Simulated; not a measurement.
Nudged elastic band run: ClH3OZn

input.yaml

```yaml
crystal:
  periodic: [false, false, false]
  atoms:
    - { symbol: Zn, position_ang: [0.188494, -0.155555, 0.383787] }
    - { symbol: Cl, position_ang: [0.883224, 0.160961, 2.311251] }
    - { symbol: O, position_ang: [-0.384378, -0.421247, -1.251909] }
    - { symbol: H, position_ang: [0.299637, -0.481529, -1.943019] }
    - { symbol: H, position_ang: [-1.98927, -0.36156, 0.271993] }
    - { symbol: H, position_ang: [-1.975107, -0.24467, 1.054196] }
basis:
  gaussian: { orbitals: def2-SVP }
hamiltonian:
  xc: lda
neb:
  order_check: false
  images: 5
  f_tol: 0.03
  max_iterations: 60
  final_atoms:
    - { symbol: Zn, position_ang: [-1.07343705, -0.36658232, -0.34987676] }
    - { symbol: Cl, position_ang: [0.36769107, 0.07362676, 1.99112851] }
    - { symbol: O, position_ang: [-0.0223845, -0.46861241, -1.74158921] }
    - { symbol: H, position_ang: [0.91995712, -0.3596458, -1.51434333] }
    - { symbol: H, position_ang: [-2.22501486, -0.32177196, 0.65877308] }
    - { symbol: H, position_ang: [-0.94421177, -0.06061428, 1.78220671] }
  initial_path:
    images:
      - { positions_ang: [[0.188494, -0.155555, 0.383787], [0.883224, 0.160961, 2.311251], [-0.384378, -0.421247, -1.251909], [0.299637, -0.481529, -1.943019], [-1.98927, -0.36156, 0.271993], [-1.975107, -0.24467, 1.054196]] }
      - { positions_ang: [[0.12293886, -0.10229278, 0.24919593], [0.61467206, 0.1213407, 2.39693974], [-0.27872792, -0.28814465, -1.4375439], [0.26243221, -0.63464177, -2.00906339], [-1.90267148, -0.34968243, 0.39197876], [-1.79604374, -0.25017908, 1.23479186]] }
      - { positions_ang: [[0.05738372, -0.04903055, 0.11460486], [0.34612012, 0.08172041, 2.48262848], [-0.17307783, -0.1550423, -1.62317879], [0.22522741, -0.78775454, -2.07510779], [-1.81607296, -0.33780486, 0.51196451], [-1.61698047, -0.25568816, 1.41538773]] }
      - { positions_ang: [[-0.00817142, 0.00423167, -0.01998621], [0.07756818, 0.04210011, 2.56831723], [-0.06742775, -0.02193995, -1.80881369], [0.18802262, -0.94086731, -2.14115218], [-1.72947443, -0.3259273, 0.63195027], [-1.43791721, -0.26119723, 1.59598359]] }
      - { positions_ang: [[-0.36325996, -0.11937299, -0.12994973], [0.17427581, 0.05260899, 2.37592099], [-0.05241333, -0.17083077, -1.78640553], [0.43200078, -0.7471268, -1.9322159], [-1.89465458, -0.32454218, 0.64089121], [-1.27334873, -0.19433625, 1.65805796]] }
      - { positions_ang: [[-0.71834851, -0.24297765, -0.23991324], [0.27098344, 0.06311788, 2.18352475], [-0.03739892, -0.31972159, -1.76399737], [0.67597895, -0.5533863, -1.72327962], [-2.05983472, -0.32315707, 0.64983214], [-1.10878025, -0.12747526, 1.72013234]] }
      - { positions_ang: [[-1.07343705, -0.36658232, -0.34987676], [0.36769107, 0.07362676, 1.99112851], [-0.0223845, -0.46861241, -1.74158921], [0.91995712, -0.3596458, -1.51434333], [-2.22501486, -0.32177196, 0.65877308], [-0.94421177, -0.06061428, 1.78220671]] }
```

Launched with:

```bash
$ dft run input.yaml --threads 1 --pin off --max-ram 2048MiB --backend cpu --events-out ev --progress --plain --runs-dir out
```

Output, in part (warnings, iteration lines, the closing report on the highest movable image, with atoms numbered from 0):

```
NEB end point (image 0): max|allowed force component| = 1.243e-2 eV/Å (the criterion of neb.relax_end_points is 1.000e-2)
NEB end point (image 6): max|allowed force component| = 2.030e-2 eV/Å (the criterion of neb.relax_end_points is 1.000e-2)
NEB iter   1: max|band force component| = 2.294e1 eV/Å  barrier→ = 3.3053 eV  barrier← = 2.4851 eV  Δτ_max = 0.2000 Å  (183 SCF iters)
NEB iter   2: max|band force component| = 1.242e0 eV/Å  barrier→ = 1.1296 eV  barrier← = 0.3094 eV  Δτ_max = 0.2000 Å  (162 SCF iters)
NEB iter   3: max|band force component| = 9.405e-1 eV/Å  barrier→ = 0.9849 eV  barrier← = 0.1647 eV  Δτ_max = 0.1969 Å  (145 SCF iters)
NEB iter   4: max|band force component| = 1.218e0 eV/Å  barrier→ = 0.9227 eV  barrier← = 0.1025 eV  Δτ_max = 0.0986 Å  (156 SCF iters)
NEB iter   5: max|band force component| = 6.440e-1 eV/Å  barrier→ = 0.9119 eV  barrier← = 0.0917 eV  Δτ_max = 0.1918 Å  (141 SCF iters)
NEB iter   6: max|band force component| = 4.574e-1 eV/Å  barrier→ = 0.8924 eV  barrier← = 0.0722 eV  CI = image 5  Δτ_max = 0.2000 Å  (148 SCF iters)
NEB iter   7: max|band force component| = 8.863e-1 eV/Å  barrier→ = 0.9860 eV  barrier← = 0.1658 eV  CI = image 5  Δτ_max = 0.0712 Å  (157 SCF iters)
NEB iter   8: max|band force component| = 7.452e-1 eV/Å  barrier→ = 0.9856 eV  barrier← = 0.1655 eV  CI = image 5  Δτ_max = 0.0376 Å  (140 SCF iters)
NEB iter   9: max|band force component| = 4.507e-1 eV/Å  barrier→ = 0.9672 eV  barrier← = 0.1470 eV  CI = image 5  Δτ_max = 0.0258 Å  (141 SCF iters)
NEB iter  10: max|band force component| = 2.026e-1 eV/Å  barrier→ = 0.9636 eV  barrier← = 0.1434 eV  CI = image 5  Δτ_max = 0.0214 Å  (135 SCF iters)
NEB iter  11: max|band force component| = 1.044e-1 eV/Å  barrier→ = 0.9616 eV  barrier← = 0.1415 eV  CI = image 5  Δτ_max = 0.0176 Å  (134 SCF iters)
NEB iter  12: max|band force component| = 8.738e-2 eV/Å  barrier→ = 0.9608 eV  barrier← = 0.1406 eV  CI = image 5  Δτ_max = 0.0103 Å  (133 SCF iters)
NEB iter  13: max|band force component| = 4.942e-2 eV/Å  barrier→ = 0.9606 eV  barrier← = 0.1404 eV  CI = image 5  Δτ_max = 0.0078 Å  (126 SCF iters)
NEB iter  14: max|band force component| = 1.847e-2 eV/Å  barrier→ = 0.9604 eV  barrier← = 0.1403 eV  CI = image 5  Δτ_max = 0.0000 Å  (261 SCF iters)
Total energy: -62890.76491500 eV, -2311.1929817348 hartree
Atom 0 at    -0.774640    -0.292979    -0.144797 Å, force     0.002709     0.000202    -0.002770 eV/Å
Atom 1 at     0.287173    -0.015407     2.010297 Å, force    -0.006539     0.000966     0.001322 eV/Å
Atom 2 at    -0.091263    -0.448012    -1.751366 Å, force     0.001762     0.001335    -0.000605 eV/Å
Atom 3 at     0.883727    -0.404034    -1.717682 Å, force    -0.003929    -0.001695    -0.000712 eV/Å
Atom 4 at    -2.074787    -0.227467     0.853031 Å, force     0.003318     0.000504     0.001648 eV/Å
Atom 5 at    -1.207610    -0.115701     1.576817 Å, force     0.002680    -0.001313     0.001117 eV/Å
Dipole moment:    -0.048072     0.012705     0.112807 e Å
```

The run converged. A vibrational analysis at the climbing image gives one clearly imaginary mode, 462i cm⁻¹: a first-order saddle point. The orbitals stay closed-shell, which can raise the energy where a bond breaks towards radicals; this wasn't checked here.

Final band (atoms are numbered from 1 in the order of the input):

```
image  path coordinate (Å)  energy (kJ/mol)  Zn1–Cl2 (Å)  H5–H6 (Å)  Zn1–H5 (Å)
    0                 0.00              0.0         2.07       0.79        2.19
    1                 0.44              1.5         2.08       0.79        2.28
    2                 0.89              6.1         2.09       0.79        2.35
    3                 1.33             21.8         2.11       0.80        2.15
    4                 1.77             59.6         2.21       0.87        1.86
    5                 2.21             92.7         2.42       1.14        1.64
    6                 2.82             79.1         2.78       1.72        1.53
```

Time of the run: 100 s on 1 thread of Arm Neoverse V2 (shared host), peak memory 0.14 GiB.
